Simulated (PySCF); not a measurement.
H6BN, triplet, at the geometry of the source list (a higher spin typed on purpose: for a closed-shell molecule this is an excited state); PBE0/def2-SVP (PySCF).

PySCF was given this input:
```python
from pyscf import gto, scf, dft

mol = gto.M(
    atom='''
B    -0.824500    0.108500   -0.017900
N     0.820900   -0.110000    0.018300
H    -1.225800   -0.630900   -0.859700
H    -0.985700    1.257400   -0.288300
H    -1.207600   -0.172300    1.073800
H     1.018100   -1.066800    0.287500
H     1.215800    0.535400    0.692800
H     1.188900    0.078800   -0.906600
''',
    basis='def2-svp',
    charge=0,
    spin=2,
    verbose=4,
)

mf = dft.UKS(mol)
mf.xc = 'pbe0'
mf.kernel()
mf.analyze()
```

The log (banner, timings and long lists left out):

```
PySCF version 2.14.0

[INPUT] verbose = 4
[INPUT] num. atoms = 8
[INPUT] num. electrons = 18
[INPUT] charge = 0
[INPUT] spin (= nelec alpha-beta = 2S) = 2
[INPUT] symmetry False subgroup None
[INPUT] Mole.unit = angstrom
[INPUT] Symbol           X                Y                Z      unit          X                Y                Z       unit  Magmom
[...]
nuclear repulsion = 40.7637439694102
number of shells = 30
number of NR pGTOs = 90
number of NR cGTOs = 58
basis = def2-svp
ecp = {}

******** <class 'pyscf.dft.uks.UKS'> ********
method = UKS
initial guess = minao
damping factor = 0
level_shift factor = 0
DIIS = <class 'pyscf.scf.diis.CDIIS'>
diis_start_cycle = 1
diis_space = 8
diis_damp = 0
SCF conv_tol = 1e-09
SCF conv_tol_grad = None
SCF max_cycles = 50
direct_scf = True
direct_scf_tol = 1e-13
number electrons alpha = 10  beta = 8
XC library pyscf.dft.libxc version 7.1.2
    S. Lehtola, C. Steigemann, M. J. T. Oliveira, and M. A. L. Marques,  SoftwareX 7, 1–5 (2018)
XC functionals = pbe0
    C. Adamo and V. Barone,  J. Chem. Phys. 110, 6158 (1999)
    M. Ernzerhof and G. E. Scuseria,  J. Chem. Phys. 110, 5029 (1999)
radial grids:
    Treutler-Ahlrichs [JCP 102, 346 (1995); DOI:10.1063/1.469408] (M4) radial grids

becke partition: Becke, JCP 88, 2547 (1988); DOI:10.1063/1.454033
pruning grids: <function nwchem_prune>
grids dens level: 3
symmetrized grids: False
atomic radii adjust function: <function treutler_atomic_radii_adjust>
small_rho_cutoff = 0
Set gradient conv threshold to 3.16228e-05
tot grids = 86800
init E= -82.9273514910757

cycle= 1 E= -82.7442476632049  delta_E= 0.183  |g|= 0.153  |ddm|= 3.76

cycle= 2 E= -82.7528439542752  delta_E= -0.0086  |g|= 0.134  |ddm|= 0.944

cycle= 3 E= -82.7621106237865  delta_E= -0.00927  |g|= 0.0253  |ddm|= 0.356

cycle= 4 E= -82.7624311008266  delta_E= -0.00032  |g|= 0.0136  |ddm|= 0.0854

cycle= 5 E= -82.7625775614058  delta_E= -0.000146  |g|= 0.00446  |ddm|= 0.0666

cycle= 6 E= -82.7626255886698  delta_E= -4.8e-05  |g|= 0.00264  |ddm|= 0.019

cycle= 7 E= -82.7626543749204  delta_E= -2.88e-05  |g|= 0.00228  |ddm|= 0.0102

cycle= 8 E= -82.762697042749  delta_E= -4.27e-05  |g|= 0.00239  |ddm|= 0.0134

cycle= 9 E= -82.7627842045716  delta_E= -8.72e-05  |g|= 0.00225  |ddm|= 0.0288

cycle= 10 E= -82.7629567765132  delta_E= -0.000173  |g|= 0.00231  |ddm|= 0.082

cycle= 11 E= -82.7629560277159  delta_E= 7.49e-07  |g|= 0.00149  |ddm|= 0.00391

cycle= 12 E= -82.7629892148164  delta_E= -3.32e-05  |g|= 0.000841  |ddm|= 0.0349

cycle= 13 E= -82.7629948862337  delta_E= -5.67e-06  |g|= 0.000601  |ddm|= 0.0179

cycle= 14 E= -82.7629936396407  delta_E= 1.25e-06  |g|= 0.000624  |ddm|= 0.00822

cycle= 15 E= -82.7629954490299  delta_E= -1.81e-06  |g|= 0.000201  |ddm|= 0.013

cycle= 16 E= -82.762995519331  delta_E= -7.03e-08  |g|= 0.000143  |ddm|= 0.00307

cycle= 17 E= -82.7629955610887  delta_E= -4.18e-08  |g|= 3.54e-05  |ddm|= 0.00207

cycle= 18 E= -82.7629955679221  delta_E= -6.83e-09  |g|= 1.7e-05  |ddm|= 0.000629

cycle= 19 E= -82.7629955680242  delta_E= -1.02e-10  |g|= 5.41e-06  |ddm|= 0.000204

Extra cycle  E= -82.7629955680761  delta_E= -5.19e-11  |g|= 3.55e-06  |ddm|= 2.58e-05
converged SCF energy = -82.7629955680761  <S^2> = 2.0054698  2S+1 = 3.0036443
**** SCF Summaries ****
Total Energy =                         -82.762995568076150
Nuclear Repulsion Energy =              40.763743969410164
One-electron Energy =                 -190.225199313570272
Two-electron Energy =                   66.698459776083951
Two-electron Coulomb Energy =           79.673751123816501
DFT Exchange-Correlation Energy =      -12.975291347732549
**** MO energy ****
                             alpha | beta                alpha | beta
[...]
To work with the spin densities directly, `use mulliken_meta_spin()` only printing them here.

 ** Mulliken spin pop alpha/beta on meta-lowdin orthogonal AOs **
 ** Mulliken Spin Density (per AO)  **
spin_pop of  0 B 1s       -0.00001
spin_pop of  0 B 2s       -0.01003
spin_pop of  0 B 3s        0.00575
spin_pop of  0 B 2px       0.19886
spin_pop of  0 B 2py       0.39025
spin_pop of  0 B 2pz      -0.00110
spin_pop of  0 B 3px       0.04297
spin_pop of  0 B 3py       0.00674
spin_pop of  0 B 3pz       0.00123
spin_pop of  0 B 3dxy      0.00021
spin_pop of  0 B 3dyz      0.00048
spin_pop of  0 B 3dz^2     0.00067
spin_pop of  0 B 3dxz     -0.00000
spin_pop of  0 B 3dx2-y2    0.00105
spin_pop of  1 N 1s        0.00000
spin_pop of  1 N 2s        0.22438
spin_pop of  1 N 3s        0.02426
spin_pop of  1 N 2px      -0.00714
spin_pop of  1 N 2py       0.00362
spin_pop of  1 N 2pz      -0.01062
spin_pop of  1 N 3px       0.00009
spin_pop of  1 N 3py       0.00028
spin_pop of  1 N 3pz       0.00017
spin_pop of  1 N 3dxy      0.00008
spin_pop of  1 N 3dyz     -0.00004
spin_pop of  1 N 3dz^2    -0.00001
spin_pop of  1 N 3dxz     -0.00002
spin_pop of  1 N 3dx2-y2    0.00006
spin_pop of  2 H 1s        0.10559
spin_pop of  2 H 2s        0.00477
spin_pop of  2 H 2px       0.00054
spin_pop of  2 H 2py      -0.00012
spin_pop of  2 H 2pz       0.00042
spin_pop of  3 H 1s        0.35097
spin_pop of  3 H 2s        0.00999
spin_pop of  3 H 2px       0.00107
spin_pop of  3 H 2py       0.00111
spin_pop of  3 H 2pz       0.00008
spin_pop of  4 H 1s        0.11232
spin_pop of  4 H 2s        0.00490
spin_pop of  4 H 2px       0.00054
spin_pop of  4 H 2py      -0.00007
spin_pop of  4 H 2pz       0.00040
spin_pop of  5 H 1s        0.12508
spin_pop of  5 H 2s        0.05443
spin_pop of  5 H 2px      -0.00002
spin_pop of  5 H 2py      -0.00005
spin_pop of  5 H 2pz      -0.00000
spin_pop of  6 H 1s        0.12179
spin_pop of  6 H 2s        0.05919
spin_pop of  6 H 2px      -0.00003
spin_pop of  6 H 2py      -0.00002
spin_pop of  6 H 2pz      -0.00003
spin_pop of  7 H 1s        0.11778
spin_pop of  7 H 2s        0.05727
spin_pop of  7 H 2px      -0.00002
spin_pop of  7 H 2py      -0.00000
spin_pop of  7 H 2pz      -0.00006
 ** Mulliken Spin Density (per atom)  **
spin density of  0 B =      0.63707
spin density of  1 N =      0.23509
spin density of  2 H =      0.11121
spin density of  3 H =      0.36322
spin density of  4 H =      0.11809
spin density of  5 H =      0.17945
spin density of  6 H =      0.18091
spin density of  7 H =      0.17497
 ** Mulliken pop alpha/beta on meta-lowdin orthogonal AOs **
 ** Mulliken pop       alpha | beta **
In total            10.00000 | 8.00000
 ** Mulliken atomic charges   ( Nelec_alpha | Nelec_beta ) **
charge of  0B =     -0.31133  (     2.97420      2.33713 )
charge of  1N =     -0.40885  (     3.82197      3.58688 )
charge of  2H =      0.08204  (     0.51458      0.40337 )
charge of  3H =      0.21627  (     0.57348      0.21026 )
charge of  4H =      0.08563  (     0.51623      0.39814 )
charge of  5H =      0.12325  (     0.52810      0.34865 )
charge of  6H =      0.10459  (     0.53816      0.35725 )
charge of  7H =      0.10840  (     0.53328      0.35831 )
Dipole moment(X, Y, Z, Debye): -0.71652,  0.69617, -0.16665
```
